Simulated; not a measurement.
Input:
A basis named .json is the Basis Set Exchange file of that set.

Input:
```yaml
crystal:
  periodic: [false, false, false]
  atoms:
    - {symbol: Sr, position_ang: [-0.00000000, -0.00000000, -0.80322820]}
    - {symbol: Cl, position_ang: [0.00000000, 0.00000000, 1.79545126]}
basis:
  gaussian:
    orbitals: def2-TZVPPD.json
magnetization: {spin_polarized: true, initial_magnetization: 1}
correlation: {method: ccsd_t, electrons: outside_noble_gas}
```

**Question.** Which total energy does the run end on?

**Answer.** -490.18888 Eh (CCSD(T)/def2-TZVPPD). The basis has 91 functions.
